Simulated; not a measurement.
Nudged elastic band run: C2H7BFNSn

input.yaml

```yaml
crystal:
  periodic: [false, false, false]
  atoms:
    - { symbol: C, position_ang: [0.158004, -2.230713, -0.236011] }
    - { symbol: Sn, position_ang: [0.720428, -0.584935, 1.015211] }
    - { symbol: "N", position_ang: [-0.250261, 1.060339, 0.278601] }
    - { symbol: C, position_ang: [-0.305889, 1.752735, -1.068241] }
    - { symbol: B, position_ang: [-1.048838, 2.156253, 0.213111] }
    - { symbol: F, position_ang: [-1.864115, 2.922979, 0.911281] }
    - { symbol: H, position_ang: [0.731989, -3.129401, 0.030357] }
    - { symbol: H, position_ang: [-0.914172, -2.438682, -0.116839] }
    - { symbol: H, position_ang: [0.359918, -1.976494, -1.286041] }
    - { symbol: H, position_ang: [2.400999, -0.25271, 0.911751] }
    - { symbol: H, position_ang: [0.20211, -0.753692, 2.637929] }
    - { symbol: H, position_ang: [0.621249, 2.249022, -1.394851] }
    - { symbol: H, position_ang: [-0.79092, 1.190598, -1.88156] }
basis:
  gaussian: { orbitals: def2-SVP }
hamiltonian:
  xc: pbe0
  dispersion: d4
neb:
  order_check: false
  images: 5
  f_tol: 0.05
  max_iterations: 60
  initial_path: idpp
  final_atoms:
    - { symbol: C, position_ang: [0.14681786, -2.20925441, -0.2483645] }
    - { symbol: Sn, position_ang: [0.61811128, -0.60309052, 1.08868691] }
    - { symbol: "N", position_ang: [-0.23969969, 1.07040403, 0.27849865] }
    - { symbol: C, position_ang: [-0.22309705, 1.71284499, -1.09427683] }
    - { symbol: B, position_ang: [-0.97226419, 2.20588916, 0.15154667] }
    - { symbol: F, position_ang: [-1.75880898, 3.04421045, 0.79890605] }
    - { symbol: H, position_ang: [0.38994202, -1.90465661, -1.27723563] }
    - { symbol: H, position_ang: [0.73100794, -3.10606535, 0.00609404] }
    - { symbol: H, position_ang: [-0.92519174, -2.44626998, -0.18780601] }
    - { symbol: H, position_ang: [2.30716923, -0.30794439, 1.1665805] }
    - { symbol: H, position_ang: [-0.07135465, -0.78222853, 2.64528719] }
    - { symbol: H, position_ang: [0.73823705, 2.14353955, -1.41498171] }
    - { symbol: H, position_ang: [-0.7203671, 1.1479206, -1.89823733] }
```

Run as:

```bash
$ dft run input.yaml --threads 2 --pin off --max-ram 3072MiB --backend cpu --events-out ev --progress --plain --runs-dir out
```

Output, in part (warnings, iteration lines, the closing report on the highest movable image, with atoms numbered from 0):

```
NEB end point (image 0): max|allowed force component| = 1.034e-2 eV/Å (the criterion of neb.relax_end_points is 1.000e-2)
NEB end point (image 6): max|allowed force component| = 3.283e-2 eV/Å (the criterion of neb.relax_end_points is 1.000e-2)
NEB iter   1: max|band force component| = 4.196e-1 eV/Å  barrier→ = 0.0481 eV  barrier← = 0.0474 eV  CI = image 3  Δτ_max = 0.2000 Å  (189 SCF iters)
NEB iter   2: max|band force component| = 2.987e-1 eV/Å  barrier→ = 0.0502 eV  barrier← = 0.0495 eV  CI = image 3  Δτ_max = 0.0961 Å  (151 SCF iters)
NEB iter   3: max|band force component| = 1.253e-1 eV/Å  barrier→ = 0.0178 eV  barrier← = 0.0170 eV  CI = image 3  Δτ_max = 0.0147 Å  (154 SCF iters)
NEB iter   4: max|band force component| = 6.648e-2 eV/Å  barrier→ = 0.0170 eV  barrier← = 0.0163 eV  CI = image 3  Δτ_max = 0.0148 Å  (115 SCF iters)
NEB iter   5: max|band force component| = 1.215e-2 eV/Å  barrier→ = 0.0167 eV  barrier← = 0.0160 eV  CI = image 3  Δτ_max = 0.0000 Å  (255 SCF iters)
Total energy: -12890.47429994 eV, -473.7161930455 hartree
Atom 0 at    -0.091764    -2.239208    -0.176964 Å, force    -0.006120     0.003581    -0.002369 eV/Å
Atom 1 at     0.435793    -0.633641     1.145991 Å, force     0.001076     0.002808     0.005095 eV/Å
Atom 2 at    -0.144085     1.096398     0.216146 Å, force    -0.000037     0.005720    -0.003706 eV/Å
Atom 3 at     0.116917     1.720182    -1.140041 Å, force     0.005241    -0.004722    -0.012153 eV/Å
Atom 4 at    -0.747482     2.291604    -0.008190 Å, force    -0.000081    -0.006035     0.009185 eV/Å
Atom 5 at    -1.536652     3.202469     0.527841 Å, force    -0.001566     0.003424    -0.001525 eV/Å
Atom 6 at     0.809172    -2.740047    -0.556133 Å, force     0.000878    -0.002938    -0.002495 eV/Å
Atom 7 at    -0.721006    -2.972741     0.345502 Å, force     0.001351    -0.001574    -0.001378 eV/Å
Atom 8 at    -0.656177    -1.823651    -1.023911 Å, force     0.003259    -0.001957     0.002772 eV/Å
Atom 9 at     2.131662    -0.521051     1.382911 Å, force    -0.000337    -0.000180    -0.000314 eV/Å
Atom 10 at    -0.410068    -0.667500     2.633876 Å, force    -0.000086     0.000120    -0.000027 eV/Å
Atom 11 at     1.147902     2.059057    -1.326240 Å, force    -0.000807     0.001275     0.004605 eV/Å
Atom 12 at    -0.313711     1.193429    -2.006090 Å, force    -0.002773     0.000477     0.002311 eV/Å
Dipole moment:     0.178313    -0.549622    -0.037009 e Å
```

The run converged. A vibrational analysis at the climbing image gives one clearly imaginary mode, 80i cm⁻¹: a first-order saddle point.

Final band (atoms are numbered from 1 in the order of the input):

```json
{"image": "0", "path coordinate (Å)": "0.00", "energy (eV)": "0.000", "dihedral H8–C1–Sn2–N3 (°)": "-66"}
{"image": "1", "path coordinate (Å)": "0.59", "energy (eV)": "0.004", "dihedral H8–C1–Sn2–N3 (°)": "-86"}
{"image": "2", "path coordinate (Å)": "1.19", "energy (eV)": "0.013", "dihedral H8–C1–Sn2–N3 (°)": "-105"}
{"image": "3", "path coordinate (Å)": "1.78", "energy (eV)": "0.017", "dihedral H8–C1–Sn2–N3 (°)": "-125"}
{"image": "4", "path coordinate (Å)": "2.42", "energy (eV)": "0.012", "dihedral H8–C1–Sn2–N3 (°)": "-147"}
{"image": "5", "path coordinate (Å)": "3.07", "energy (eV)": "0.003", "dihedral H8–C1–Sn2–N3 (°)": "-169"}
{"image": "6", "path coordinate (Å)": "3.72", "energy (eV)": "0.001", "dihedral H8–C1–Sn2–N3 (°)": "169"}
```

The run took 2.7 min on 2 threads of Arm Neoverse V1, with other jobs on the host, peak memory 0.39 GiB.
